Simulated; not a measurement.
Basis sets compared for fac-[Co(NCS)3(NH3)3]- (C3H9CoN6S3⁻). Charge -1, multiplicity 4. Geometry PBE-D4/def2-SVP. The program on 2 threads of AMD EPYC 7R13 on a shared host and a share (18 GiB) of an NVIDIA H100 80GB HBM3; times are rough, and most runs start from earlier orbitals.

```xyz
22

C     0.838    2.471    1.603
C    -3.097    0.610   -1.173
C    -0.207   -2.557    1.694
Co   -0.412    0.095    0.412
N    -0.107    1.739    1.704
N    -0.347   -1.571   -1.105
N    -2.235    0.450   -0.353
N     1.713   -0.316    0.927
N    -0.747   -1.487    1.755
N     0.288    1.545   -1.157
S     2.177    3.377    1.322
S    -4.257    0.826   -2.298
S     0.600   -3.967    1.471
H     0.012   -1.442   -2.060
H    -1.362   -1.715   -1.192
H     0.051   -2.448   -0.726
H     2.109   -1.229    0.663
H     1.602   -0.340    1.949
H     2.394    0.433    0.729
H    -0.580    2.090   -1.251
H     0.548    1.243   -2.105
H     1.018    2.192   -0.810
```

Single mean-field runs in def2-TZVP are fitted with def2-universal-jkfit. Another isomer (quartet) lies 0.18 eV lower at PBE0-D4/def2-TZVP; other spin states weren't run for this one.

```tsv
level	functions	energy (Eh)	HOMO (eV)	LUMO (eV)	wall time
PBE-D4/def2-SVP	256	-3023.6989	-0.63	0.07	4 s
PBE0-D4/def2-SVP	256	-3023.8128	-2.66	2.36	4.6 s
```

Question: Estimate the rows for PBE-D4/def2-TZVP (with forces), PBE0-D4/def2-TZVP.

Answer: 
```json
{"level": "PBE-D4/def2-TZVP (with forces)", "functions": "489", "energy (Eh)": "-3024.8283", "HOMO (eV)": "-1.15", "LUMO (eV)": "-0.51", "wall time": "5.5 s"}
{"level": "PBE0-D4/def2-TZVP", "functions": "489", "energy (Eh)": "-3024.9243", "HOMO (eV)": "-3.01", "LUMO (eV)": "1.81", "wall time": "6.5 s"}
```
